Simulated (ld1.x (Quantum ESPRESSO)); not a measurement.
H (Z = 1): TM pseudisation with PBE, non-relativistic reference atom.

- Element: H
- Generator: ld1.x (Quantum ESPRESSO) 7.5
- Type: norm-conserving Troullier–Martins (Kleinman–Bylander form)
- Functional: PBE
- Relativity: non-relativistic
- Frozen core: none
- Valence charge: 1
- Reference configuration: 1s1
- Partial waves: 1s (bound): rc 1.40 bohr; 2p channel at -0.15 Ry: rc 1.40 bohr
- Local potential: all-electron potential smoothed inside 1.05 bohr (lloc = -1)
- Core correction: none

All-electron outer shells of the reference configuration (PBE, non-relativistic, ld1.x):

```json
{"shell": "1s", "level (eV)": "-6.49", "outermost node (bohr)": "–", "outermost maximum (bohr)": "1.03"}
```

Q: Estimate the cutoffs (Ry, on a coarse ladder) from which the occupation-weighted sum of valence levels, in a spherical-Bessel basis at the reference potential, stays within 10 and 1 mRy of its value at 400 Ry.

A: 18 Ry and 30 Ry.

Q: Does the potential have ghost states?

A: No extra level below or beside the all-electron valence levels (s, p, d, f tested).

Cost: the calculation behind this took 0.26 s of wall time on one thread (processor not recorded).
